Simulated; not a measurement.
## Relaxing a trial structure of C2H10N2OSi2

The starting geometry of this gas-phase singlet was optimised with GFN2-xTB; its bonds are those of `CCO[SiH]1N[SiH2]N1`.

```xyz
17

C     1.9474   -1.1205    3.0434
C     0.8567   -0.9457    1.9973
N    -0.3703    0.4121   -0.9648
N    -1.9802    0.6139    0.6824
O     0.7056    0.4192    1.7027
Si   -0.3038    1.0915    0.6395
Si   -2.0837    0.1198   -0.9815
H     2.8869   -0.7213    2.6702
H     1.6816   -0.5838    3.9504
H     2.0744   -2.1745    3.2762
H     1.1155   -1.4876    1.0806
H    -0.0952   -1.3434    2.3669
H     0.0336    2.4908    0.7998
H     0.2929    0.4474   -1.7157
H    -2.4316   -1.2894   -1.1484
H    -2.8458    1.0260   -1.8377
H    -2.7019    0.8303    1.3435
```

**Question.** Predict what it relaxes into with PBE-D3(BJ)/def2-SVP.

**Answer.** It keeps its bonds, and is `CCO[SiH]1N[SiH2]N1`.

The energy falls by 0.29 eV over 9 steps:

| step | E − E(last) (eV) |
| --- | --- |
| 1 | 0.294 |
| 2 | 0.041 |
| 3 | 0.011 |
| 4 | 0.008 |
| 5 | 0.001 |
| 6 | 0.000 |
| 7 | 0.000 |
| 8 | 0.000 |
| 9 | 0.000 |

Final geometry (Å):

```yaml
atoms:
  - { symbol: C, position_ang: [1.8978, -1.1804, 3.0007] }
  - { symbol: C, position_ang: [0.8261, -0.8898, 1.9645] }
  - { symbol: N, position_ang: [-0.3050, 0.5013, -0.9795] }
  - { symbol: N, position_ang: [-1.9785, 0.6976, 0.7379] }
  - { symbol: O, position_ang: [0.7580, 0.5179, 1.7376] }
  - { symbol: Si, position_ang: [-0.2974, 1.1990, 0.6333] }
  - { symbol: Si, position_ang: [-2.0054, 0.0570, -0.9006] }
  - { symbol: H, position_ang: [2.8863, -0.8208, 2.6512] }
  - { symbol: H, position_ang: [1.6665, -0.6673, 3.9556] }
  - { symbol: H, position_ang: [1.9692, -2.2695, 3.1959] }
  - { symbol: H, position_ang: [1.0511, -1.4181, 1.0087] }
  - { symbol: H, position_ang: [-0.1651, -1.2666, 2.3088] }
  - { symbol: H, position_ang: [0.0099, 2.6557, 0.7681] }
  - { symbol: H, position_ang: [0.3912, 0.4590, -1.7193] }
  - { symbol: H, position_ang: [-2.3042, -1.4176, -1.0257] }
  - { symbol: H, position_ang: [-2.9149, 0.7757, -1.8667] }
  - { symbol: H, position_ang: [-2.7035, 0.8516, 1.4342] }
```

The end wasn't checked by frequencies. Run with an electronic-structure code, 17 s on 4 threads of Arm Neoverse V1, with other jobs on the host.
